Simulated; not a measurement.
Reaction (ligand exchange at the Si–F bond): `BC[SiH](N)F` + HCl → `BC[SiH](N)Cl` + H–F

Computed with an electronic-structure code on PBE0-D4/def2-TZVP structures; ΔE is electronic, products minus reactants. CCSD(T)/CBS adds triple-zeta CCSD(T) − MP2 to the extrapolated MP2 energy (def2 sets, frozen cores). This one scheme is used for every species. DFT in def2-TZVPP. Each species was taken in one conformer, which may not be the lowest.

`BC[SiH](N)F`:

Cartesian coordinates in Å:
```
B 0.516 1.820 -0.888
C 0.261 0.917 0.329
Si -0.084 -0.832 -0.238
N -0.560 -1.771 1.094
F -1.202 -0.742 -1.389
H 1.599 1.854 -1.399
H -0.366 2.466 -1.374
H -0.610 1.206 0.927
H 1.136 0.792 0.976
H 1.081 -1.498 -0.862
H -0.549 -2.776 1.050
H -1.222 -1.436 1.775
```

HCl:

```xyz
2

Cl   -0.592   -0.185   -0.155
H     0.592    0.185    0.155
```

`BC[SiH](N)Cl`:

```xyz
12

B    -0.231    1.970    0.628
C    -0.795    0.654    0.060
Si    0.535   -0.659    0.095
N    -0.027   -2.055   -0.702
Cl    2.248    0.159   -0.751
H    -0.136    2.120    1.814
H     0.154    2.843   -0.093
H    -1.132    0.719   -0.979
H    -1.579    0.208    0.683
H     0.928   -1.052    1.465
H     0.481   -2.920   -0.604
H    -0.447   -1.987   -1.616
```

H–F:

```xyz
2

F     0.089   -0.079   -0.444
H    -0.089    0.079    0.444
```

```json
{"level": "r2SCAN-D4", "ΔE (kJ/mol)": "45.4"}
{"level": "PBE0-D4", "ΔE (kJ/mol)": "36.5"}
{"level": "ωB97X-V", "ΔE (kJ/mol)": "46.2"}
{"level": "B2PLYP", "ΔE (kJ/mol)": "50.1"}
{"level": "HF/def2-TZVPP", "ΔE (kJ/mol)": "58.5"}
{"level": "HF/def2-QZVPP", "ΔE (kJ/mol)": "60.2"}
{"level": "SCS-MP2/def2-QZVPP", "ΔE (kJ/mol)": "43.8"}
{"level": "MP2/CBS(def2)", "ΔE (kJ/mol)": "35.0"}
```

Task: What does CCSD(T)/CBS give? (Estimate.)

Result: The calculation gave: +41.7 kJ/mol. The listed levels differ from it by 3.7, -5.2, 4.5, 8.4, 16.8, 18.5, 2.1, -6.7 kJ/mol.

Largest T1 diagnostic among the species: 0.011.

The D4 term adds −7.8 kJ/mol with B3LYP and −4.3 kJ/mol with PBE0; it sums over pairs of atoms, weighted by their polarisabilities, and B3LYP, whose exchange is more repulsive, gets the larger term. In def2-TZVPP, CCSD(T) changes the Hartree–Fock value by −12.8 kJ/mol (the triples alone add −2.9 kJ/mol) and MP2 changes it by −19.4 kJ/mol.

CCSD(T)/CBS has its own doubt, a few kJ/mol and more with outer-core shells, so smaller differences from it don't rank the levels.

B3LYP here is the variant with VWN-RPA as its local correlation; programs differ in this.

Wall-clock times of runs on species here (2 to 12 atoms): CCSD(T)/def2-QZVPP single point (2 runs), 0.75 to 0.95 s each on 2 threads; PBE0-D4/def2-TZVPP single point (4 runs), 0.15 to 3.2 s each on 2 to 4 threads; PBE0-D4/def2-TZVP vibrational analysis (3 runs), 1.2 to 78 s each on 2 to 4 threads; wB97X-V/def2-TZVPP single point (4 runs), 0.4 to 8 s each on 2 to 4 threads; MP2/def2-QZVPP single point (2 runs), 13 to 22 s each on 4 threads; CCSD(T)/def2-TZVPP single point (4 runs), 0.25 s to 2.8 min each on 2 to 4 threads. They ran on Arm Neoverse V2 or Intel Xeon 6975P-C (where recorded). Some hosts were shared, so the times are rough. The program was a development build.
